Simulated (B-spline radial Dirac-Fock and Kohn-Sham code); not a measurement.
# Elastic scattering of 1.08 keV electrons by atomic hassium

Calculated with a radial finite-basis atomic code, using relativistic (Dirac) partial waves in the static field of the Dirac-Fock atom with Furness-McCarthy exchange, without polarisation or absorption potentials.

Input file task.json (cfg lists n, l and occupation; rrms is the nuclear radius in fm):

```json
{"items": [{
  "Z": 108,
  "q": 0,
  "cfg": [[1, 0, 2], [2, 0, 2], [2, 1, 6], [3, 0, 2], [3, 1, 6], [3, 2, 10], [4, 0, 2], [4, 1, 6], [4, 2, 10], [4, 3, 14], [5, 0, 2], [5, 1, 6], [5, 2, 10], [5, 3, 14], [6, 0, 2], [6, 1, 6], [6, 2, 6], [7, 0, 2]],
  "A": 269,
  "rrms": 5.9666,
  "do": "elastic",
  "energies": [[1080.0, 0]],
  "theta": [5, 10, 15, 20, 25, 30, 35, 40, 45, 50, 55, 60, 65, 70, 75, 80, 85, 90, 95, 100, 105, 110, 115, 120, 125, 130, 135, 140, 145, 150, 155, 160, 165, 170, 175]
}]}
```

Launch: `python xray2_run.py task.json out`

```
θ (°)  dσ/dΩ (a₀²/sr)  Sherman function
    5            84.9             0.001
   10            20.0             0.005
   15            6.16             0.011
   20            2.84             0.003
   25            1.55            -0.027
   30           0.863            -0.072
   35           0.516            -0.092
   40           0.399            -0.023
   45           0.400             0.086
   50           0.411             0.160
   55           0.363             0.205
   60           0.250             0.239
   65           0.120             0.250
   70          0.0348            -0.083
   75          0.0376            -0.719
   80           0.122            -0.292
   85           0.237            -0.120
   90           0.318            -0.036
   95           0.318             0.021
  100           0.237             0.074
  105           0.119             0.141
  110          0.0289             0.149
  115          0.0178            -0.848
  120          0.0927            -0.374
  125           0.213            -0.227
  130           0.312            -0.168
  135           0.331            -0.141
  140           0.254            -0.134
  145           0.123            -0.155
  150          0.0175            -0.313
  155          0.0217             0.176
  160           0.179             0.046
  165           0.468             0.018
  170           0.803             0.008
  175            1.07             0.003
```

The total elastic cross section is 11.3 a₀², the first transport cross section 2.68 a₀² and the second, weighted with (3/2) sin²θ, 2.92 a₀². The mean deflection is ⟨1 − cos θ⟩ = 0.238, and 11 % of the collisions scatter beyond 90°.

On this grid of angles the cross section has minima near 40°, 70°, 115°, 150°, from interference among the few low partial waves with large phase shifts.

Phase shifts modulo π (rad) for κ = −1 to −5: 0.316, 0.954, -1.253, -0.366, 0.653.
